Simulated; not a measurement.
Starting geometry of a relaxation: [H3O2]+ (intended: SMILES O[OH2+]), every atom displaced at random, sigma 0.40 A.

```xyz
5

O      0.3316    -0.5997     0.3057
O     -0.5391     0.1346    -0.2002
H      1.8034     0.1351    -0.2108
H     -0.5264     1.5107     0.0458
H     -1.0695    -1.1807     0.0596
```
Charge +1, spin multiplicity 1.

Level of theory: frozen-core CCSD(T)/def2-TZVP, restricted.

After 10 energy evaluations the energy has fallen by 193.1 kcal/mol and the intended bonds are there. Against the start: Newly counted as bonds: O1–H3 (1.72 → 0.98 Å), O2–H4 (1.40 → 0.99 Å), O2–H5 (1.44 → 0.99 Å). The end point (Cs): minimum.

Final geometry:
```xyz
5

O      0.7853    -0.2218     0.4707
O     -0.4227     0.1224    -0.2727
H      1.4359    -0.2319    -0.2667
H     -0.7498     0.9516     0.1554
H     -1.0486    -0.6203    -0.0867
```

Bonds are judged by distance (1.2 times the sum of covalent radii, 1.32 for bridging hydrogen, 1.5 where pieces are held stiffly; atoms across a flat four-ring of two O, N, S or halogen bridges, and doubly bridged s-block atoms, are not joined).
